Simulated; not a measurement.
# Molecular dynamics of ClH3Sn

The input (input.yaml):

```yaml
crystal:
  periodic: [false, false, false]
  atoms:
    - { symbol: Sn, position_ang: [0.000384, 0.0, -0.050528] }
    - { symbol: Cl, position_ang: [0.000127, 0.0, 2.308063] }
    - { symbol: H, position_ang: [1.639587, 0.0, -0.528371] }
    - { symbol: H, position_ang: [-0.819149, 1.419533, -0.528682] }
    - { symbol: H, position_ang: [-0.819149, -1.419533, -0.528682] }
basis:
  gaussian: { orbitals: def2-SVP }
hamiltonian:
  xc: pbe0
  dispersion: d4
md:
  timestep: 0.5
  n_steps: 166
  ensemble: nve
  temperature: 300.0
  initial_velocities: maxwell_boltzmann
  seed: 495613
```

Command:

```bash
$ dft run input.yaml --threads 1 --pin off --max-ram 2048MiB --backend cpu --events-out ev --progress --plain --runs-dir out
```

It starts from a relaxed structure.

Output, in part (one step line in 2, the closing report, with atoms numbered from 0):

```
md step     0: t =     0.00 fs  T =   300.0 K  F+E_penalty+E_count = -18395.39953862 eV  E_kin = 0.116334 eV  conserved = -18395.28320462 eV  (22 SCF iters)
md step     2: t =     1.00 fs  T =   291.6 K  F+E_penalty+E_count = -18395.39625691 eV  E_kin = 0.113075 eV  conserved = -18395.28318145 eV  (26 SCF iters)
md step     4: t =     2.00 fs  T =   269.7 K  F+E_penalty+E_count = -18395.38771964 eV  E_kin = 0.104590 eV  conserved = -18395.28312926 eV  (20 SCF iters)
md step     6: t =     3.00 fs  T =   242.3 K  F+E_penalty+E_count = -18395.37705014 eV  E_kin = 0.093974 eV  conserved = -18395.28307567 eV  (20 SCF iters)
md step     8: t =     4.00 fs  T =   217.7 K  F+E_penalty+E_count = -18395.36745932 eV  E_kin = 0.084409 eV  conserved = -18395.28305058 eV  (20 SCF iters)
md step    10: t =     5.00 fs  T =   199.6 K  F+E_penalty+E_count = -18395.36046936 eV  E_kin = 0.077404 eV  conserved = -18395.28306526 eV  (20 SCF iters)
md step    12: t =     6.00 fs  T =   186.0 K  F+E_penalty+E_count = -18395.35523571 eV  E_kin = 0.072131 eV  conserved = -18395.28310489 eV  (20 SCF iters)
md step    14: t =     7.00 fs  T =   170.9 K  F+E_penalty+E_count = -18395.34942139 eV  E_kin = 0.066282 eV  conserved = -18395.28313976 eV  (26 SCF iters)
md step    16: t =     8.00 fs  T =   149.0 K  F+E_penalty+E_count = -18395.34093490 eV  E_kin = 0.057788 eV  conserved = -18395.28314702 eV  (26 SCF iters)
md step    18: t =     9.00 fs  T =   119.2 K  F+E_penalty+E_count = -18395.32933319 eV  E_kin = 0.046211 eV  conserved = -18395.28312201 eV  (26 SCF iters)
md step    20: t =    10.00 fs  T =    85.3 K  F+E_penalty+E_count = -18395.31614058 eV  E_kin = 0.033063 eV  conserved = -18395.28307708 eV  (20 SCF iters)
md step    22: t =    11.00 fs  T =    54.4 K  F+E_penalty+E_count = -18395.30412120 eV  E_kin = 0.021089 eV  conserved = -18395.28303243 eV  (20 SCF iters)
md step    24: t =    12.00 fs  T =    33.6 K  F+E_penalty+E_count = -18395.29603911 eV  E_kin = 0.013033 eV  conserved = -18395.28300651 eV  (17 SCF iters)
md step    26: t =    13.00 fs  T =    27.1 K  F+E_penalty+E_count = -18395.29350315 eV  E_kin = 0.010494 eV  conserved = -18395.28300954 eV  (17 SCF iters)
md step    28: t =    14.00 fs  T =    34.3 K  F+E_penalty+E_count = -18395.29632457 eV  E_kin = 0.013284 eV  conserved = -18395.28304037 eV  (17 SCF iters)
md step    30: t =    15.00 fs  T =    50.3 K  F+E_penalty+E_count = -18395.30259825 eV  E_kin = 0.019512 eV  conserved = -18395.28308637 eV  (20 SCF iters)
md step    32: t =    16.00 fs  T =    68.0 K  F+E_penalty+E_count = -18395.30950214 eV  E_kin = 0.026375 eV  conserved = -18395.28312721 eV  (25 SCF iters)
md step    34: t =    17.00 fs  T =    81.0 K  F+E_penalty+E_count = -18395.31456760 eV  E_kin = 0.031425 eV  conserved = -18395.28314261 eV  (25 SCF iters)
md step    36: t =    18.00 fs  T =    87.1 K  F+E_penalty+E_count = -18395.31691323 eV  E_kin = 0.033790 eV  conserved = -18395.28312324 eV  (25 SCF iters)
md step    38: t =    19.00 fs  T =    89.5 K  F+E_penalty+E_count = -18395.31777428 eV  E_kin = 0.034695 eV  conserved = -18395.28307936 eV  (20 SCF iters)
md step    40: t =    20.00 fs  T =    94.9 K  F+E_penalty+E_count = -18395.31983760 eV  E_kin = 0.036799 eV  conserved = -18395.28303881 eV  (19 SCF iters)
md step    42: t =    21.00 fs  T =   109.6 K  F+E_penalty+E_count = -18395.32554873 eV  E_kin = 0.042518 eV  conserved = -18395.28303072 eV  (19 SCF iters)
md step    44: t =    22.00 fs  T =   134.9 K  F+E_penalty+E_count = -18395.33537877 eV  E_kin = 0.052314 eV  conserved = -18395.28306460 eV  (20 SCF iters)
md step    46: t =    23.00 fs  T =   165.4 K  F+E_penalty+E_count = -18395.34727122 eV  E_kin = 0.064149 eV  conserved = -18395.28312260 eV  (20 SCF iters)
md step    48: t =    24.00 fs  T =   192.2 K  F+E_penalty+E_count = -18395.35770547 eV  E_kin = 0.074533 eV  conserved = -18395.28317263 eV  (26 SCF iters)
md step    50: t =    25.00 fs  T =   207.4 K  F+E_penalty+E_count = -18395.36362300 eV  E_kin = 0.080433 eV  conserved = -18395.28318991 eV  (26 SCF iters)
md step    52: t =    26.00 fs  T =   208.3 K  F+E_penalty+E_count = -18395.36394744 eV  E_kin = 0.080778 eV  conserved = -18395.28316951 eV  (26 SCF iters)
md step    54: t =    27.00 fs  T =   198.0 K  F+E_penalty+E_count = -18395.35991467 eV  E_kin = 0.076790 eV  conserved = -18395.28312511 eV  (20 SCF iters)
md step    56: t =    28.00 fs  T =   183.6 K  F+E_penalty+E_count = -18395.35427742 eV  E_kin = 0.071199 eV  conserved = -18395.28307810 eV  (20 SCF iters)
md step    58: t =    29.00 fs  T =   172.6 K  F+E_penalty+E_count = -18395.34997513 eV  E_kin = 0.066927 eV  conserved = -18395.28304800 eV  (20 SCF iters)
md step    60: t =    30.00 fs  T =   169.8 K  F+E_penalty+E_count = -18395.34890057 eV  E_kin = 0.065855 eV  conserved = -18395.28304580 eV  (20 SCF iters)
md step    62: t =    31.00 fs  T =   175.7 K  F+E_penalty+E_count = -18395.35119553 eV  E_kin = 0.068124 eV  conserved = -18395.28307126 eV  (20 SCF iters)
md step    64: t =    32.00 fs  T =   186.1 K  F+E_penalty+E_count = -18395.35527256 eV  E_kin = 0.072160 eV  conserved = -18395.28311265 eV  (20 SCF iters)
md step    66: t =    33.00 fs  T =   194.5 K  F+E_penalty+E_count = -18395.35855720 eV  E_kin = 0.075407 eV  conserved = -18395.28315022 eV  (26 SCF iters)
md step    68: t =    34.00 fs  T =   194.9 K  F+E_penalty+E_count = -18395.35872856 eV  E_kin = 0.075565 eV  conserved = -18395.28316332 eV  (26 SCF iters)
md step    70: t =    35.00 fs  T =   185.3 K  F+E_penalty+E_count = -18395.35499027 eV  E_kin = 0.071849 eV  conserved = -18395.28314091 eV  (26 SCF iters)
md step    72: t =    36.00 fs  T =   169.2 K  F+E_penalty+E_count = -18395.34871742 eV  E_kin = 0.065626 eV  conserved = -18395.28309099 eV  (26 SCF iters)
md step    74: t =    37.00 fs  T =   154.5 K  F+E_penalty+E_count = -18395.34293569 eV  E_kin = 0.059895 eV  conserved = -18395.28304044 eV  (20 SCF iters)
md step    76: t =    38.00 fs  T =   148.7 K  F+E_penalty+E_count = -18395.34068697 eV  E_kin = 0.057667 eV  conserved = -18395.28302032 eV  (20 SCF iters)
md step    78: t =    39.00 fs  T =   155.1 K  F+E_penalty+E_count = -18395.34318462 eV  E_kin = 0.060141 eV  conserved = -18395.28304366 eV  (20 SCF iters)
md step    80: t =    40.00 fs  T =   170.0 K  F+E_penalty+E_count = -18395.34902086 eV  E_kin = 0.065925 eV  conserved = -18395.28309633 eV  (20 SCF iters)
md step    82: t =    41.00 fs  T =   185.3 K  F+E_penalty+E_count = -18395.35500736 eV  E_kin = 0.071860 eV  conserved = -18395.28314726 eV  (26 SCF iters)
md step    84: t =    42.00 fs  T =   193.0 K  F+E_penalty+E_count = -18395.35802763 eV  E_kin = 0.074858 eV  conserved = -18395.28316998 eV  (26 SCF iters)
md step    86: t =    43.00 fs  T =   189.5 K  F+E_penalty+E_count = -18395.35664597 eV  E_kin = 0.073489 eV  conserved = -18395.28315702 eV  (26 SCF iters)
md step    88: t =    44.00 fs  T =   176.6 K  F+E_penalty+E_count = -18395.35160540 eV  E_kin = 0.068486 eV  conserved = -18395.28311940 eV  (26 SCF iters)
md step    90: t =    45.00 fs  T =   160.2 K  F+E_penalty+E_count = -18395.34518845 eV  E_kin = 0.062111 eV  conserved = -18395.28307735 eV  (20 SCF iters)
md step    92: t =    46.00 fs  T =   146.8 K  F+E_penalty+E_count = -18395.33997820 eV  E_kin = 0.056928 eV  conserved = -18395.28305021 eV  (20 SCF iters)
md step    94: t =    47.00 fs  T =   140.8 K  F+E_penalty+E_count = -18395.33764870 eV  E_kin = 0.054599 eV  conserved = -18395.28304948 eV  (19 SCF iters)
md step    96: t =    48.00 fs  T =   142.3 K  F+E_penalty+E_count = -18395.33823735 eV  E_kin = 0.055162 eV  conserved = -18395.28307552 eV  (19 SCF iters)
md step    98: t =    49.00 fs  T =   147.0 K  F+E_penalty+E_count = -18395.34012693 eV  E_kin = 0.057010 eV  conserved = -18395.28311717 eV  (20 SCF iters)
md step   100: t =    50.00 fs  T =   148.5 K  F+E_penalty+E_count = -18395.34075703 eV  E_kin = 0.057602 eV  conserved = -18395.28315470 eV  (26 SCF iters)
md step   102: t =    51.00 fs  T =   141.0 K  F+E_penalty+E_count = -18395.33785976 eV  E_kin = 0.054693 eV  conserved = -18395.28316701 eV  (26 SCF iters)
md step   104: t =    52.00 fs  T =   122.8 K  F+E_penalty+E_count = -18395.33075073 eV  E_kin = 0.047608 eV  conserved = -18395.28314244 eV  (26 SCF iters)
md step   106: t =    53.00 fs  T =    97.8 K  F+E_penalty+E_count = -18395.32100251 eV  E_kin = 0.037914 eV  conserved = -18395.28308872 eV  (20 SCF iters)
md step   108: t =    54.00 fs  T =    74.5 K  F+E_penalty+E_count = -18395.31192995 eV  E_kin = 0.028897 eV  conserved = -18395.28303308 eV  (19 SCF iters)
md step   110: t =    55.00 fs  T =    61.7 K  F+E_penalty+E_count = -18395.30692422 eV  E_kin = 0.023917 eV  conserved = -18395.28300741 eV  (19 SCF iters)
md step   112: t =    56.00 fs  T =    63.2 K  F+E_penalty+E_count = -18395.30754653 eV  E_kin = 0.024520 eV  conserved = -18395.28302616 eV  (19 SCF iters)
md step   114: t =    57.00 fs  T =    76.3 K  F+E_penalty+E_count = -18395.31267131 eV  E_kin = 0.029596 eV  conserved = -18395.28307560 eV  (20 SCF iters)
md step   116: t =    58.00 fs  T =    93.3 K  F+E_penalty+E_count = -18395.31930011 eV  E_kin = 0.036176 eV  conserved = -18395.28312428 eV  (26 SCF iters)
md step   118: t =    59.00 fs  T =   106.5 K  F+E_penalty+E_count = -18395.32443579 eV  E_kin = 0.041290 eV  conserved = -18395.28314546 eV  (26 SCF iters)
md step   120: t =    60.00 fs  T =   112.4 K  F+E_penalty+E_count = -18395.32673259 eV  E_kin = 0.043601 eV  conserved = -18395.28313131 eV  (26 SCF iters)
md step   122: t =    61.00 fs  T =   113.3 K  F+E_penalty+E_count = -18395.32701088 eV  E_kin = 0.043918 eV  conserved = -18395.28309327 eV  (20 SCF iters)
md step   124: t =    62.00 fs  T =   114.8 K  F+E_penalty+E_count = -18395.32758432 eV  E_kin = 0.044532 eV  conserved = -18395.28305265 eV  (20 SCF iters)
md step   126: t =    63.00 fs  T =   123.6 K  F+E_penalty+E_count = -18395.33095716 eV  E_kin = 0.047928 eV  conserved = -18395.28302948 eV  (20 SCF iters)
md step   128: t =    64.00 fs  T =   143.2 K  F+E_penalty+E_count = -18395.33856586 eV  E_kin = 0.055531 eV  conserved = -18395.28303519 eV  (19 SCF iters)
md step   130: t =    65.00 fs  T =   172.7 K  F+E_penalty+E_count = -18395.35004875 eV  E_kin = 0.066979 eV  conserved = -18395.28306952 eV  (20 SCF iters)
md step   132: t =    66.00 fs  T =   206.7 K  F+E_penalty+E_count = -18395.36326421 eV  E_kin = 0.080144 eV  conserved = -18395.28312052 eV  (20 SCF iters)
md step   134: t =    67.00 fs  T =   236.9 K  F+E_penalty+E_count = -18395.37504375 eV  E_kin = 0.091876 eV  conserved = -18395.28316820 eV  (26 SCF iters)
md step   136: t =    68.00 fs  T =   256.0 K  F+E_penalty+E_count = -18395.38244678 eV  E_kin = 0.099255 eV  conserved = -18395.28319145 eV  (26 SCF iters)
md step   138: t =    69.00 fs  T =   260.2 K  F+E_penalty+E_count = -18395.38405964 eV  E_kin = 0.100882 eV  conserved = -18395.28317813 eV  (26 SCF iters)
md step   140: t =    70.00 fs  T =   251.6 K  F+E_penalty+E_count = -18395.38071046 eV  E_kin = 0.097576 eV  conserved = -18395.28313439 eV  (26 SCF iters)
md step   142: t =    71.00 fs  T =   237.2 K  F+E_penalty+E_count = -18395.37505992 eV  E_kin = 0.091975 eV  conserved = -18395.28308524 eV  (20 SCF iters)
md step   144: t =    72.00 fs  T =   224.4 K  F+E_penalty+E_count = -18395.37007393 eV  E_kin = 0.087013 eV  conserved = -18395.28306123 eV  (19 SCF iters)
md step   146: t =    73.00 fs  T =   217.0 K  F+E_penalty+E_count = -18395.36720747 eV  E_kin = 0.084131 eV  conserved = -18395.28307695 eV  (20 SCF iters)
md step   148: t =    74.00 fs  T =   212.5 K  F+E_penalty+E_count = -18395.36553684 eV  E_kin = 0.082417 eV  conserved = -18395.28312009 eV  (20 SCF iters)
md step   150: t =    75.00 fs  T =   204.6 K  F+E_penalty+E_count = -18395.36248689 eV  E_kin = 0.079326 eV  conserved = -18395.28316055 eV  (26 SCF iters)
md step   152: t =    76.00 fs  T =   186.8 K  F+E_penalty+E_count = -18395.35561235 eV  E_kin = 0.072440 eV  conserved = -18395.28317217 eV  (26 SCF iters)
md step   154: t =    77.00 fs  T =   157.4 K  F+E_penalty+E_count = -18395.34419021 eV  E_kin = 0.061043 eV  conserved = -18395.28314753 eV  (26 SCF iters)
md step   156: t =    78.00 fs  T =   120.2 K  F+E_penalty+E_count = -18395.32970714 eV  E_kin = 0.046609 eV  conserved = -18395.28309842 eV  (20 SCF iters)
md step   158: t =    79.00 fs  T =    82.9 K  F+E_penalty+E_count = -18395.31517448 eV  E_kin = 0.032128 eV  conserved = -18395.28304627 eV  (22 SCF iters)
md step   160: t =    80.00 fs  T =    53.7 K  F+E_penalty+E_count = -18395.30381856 eV  E_kin = 0.020807 eV  conserved = -18395.28301140 eV  (17 SCF iters)
md step   162: t =    81.00 fs  T =    38.2 K  F+E_penalty+E_count = -18395.29781115 eV  E_kin = 0.014805 eV  conserved = -18395.28300573 eV  (17 SCF iters)
md step   164: t =    82.00 fs  T =    37.4 K  F+E_penalty+E_count = -18395.29751368 eV  E_kin = 0.014484 eV  conserved = -18395.28302967 eV  (17 SCF iters)
md step   166: t =    83.00 fs  T =    47.4 K  F+E_penalty+E_count = -18395.30145325 eV  E_kin = 0.018381 eV  conserved = -18395.28307215 eV  (22 SCF iters)
Total energy: -18395.30147934 eV, -676.0148605826 hartree
Atom 0 at    -0.003201     0.003743    -0.053247 Å, force     0.618811    -0.380993     0.026071 eV/Å
Atom 1 at     0.004926    -0.003125     2.317900 Å, force    -0.185404     0.160320    -0.173069 eV/Å
Atom 2 at     1.684330    -0.192429    -0.383842 Å, force    -0.227203     0.372561    -0.071953 eV/Å
Atom 3 at    -0.800121     1.378030    -0.720502 Å, force     0.137961    -0.196356     0.236780 eV/Å
Atom 4 at    -0.629490    -1.516457    -0.507112 Å, force    -0.344165     0.044467    -0.017830 eV/Å
Dipole moment:    -0.064426     0.079680    -0.539431 e Å
```

All steps were run. The conserved energy stayed within 0.041 meV per atom of its start (net change 0.027 meV per atom), so the integration is sound. Over the second half the temperature averaged 0.49 of the 300 K drawn at the start: a run that starts near a minimum puts about half its kinetic energy into the potential. A run of 0.083 ps of so small a system gives no equilibrium averages.

The same pairs are bonded in the first frame and the last. Pairs count as bonded within 1.25 times the sum of covalent radii (0.12 Å more for H–H).

Last frame:

```xyz
5
Properties=species:S:1:pos:R:3
Sn -0.003 0.004 -0.053
Cl 0.005 -0.003 2.318
H 1.684 -0.192 -0.384
H -0.800 1.378 -0.721
H -0.629 -1.516 -0.507
```

The run took 4.4 min on 1 thread of Arm Neoverse V2, on a shared host, peak memory 0.12 GiB.
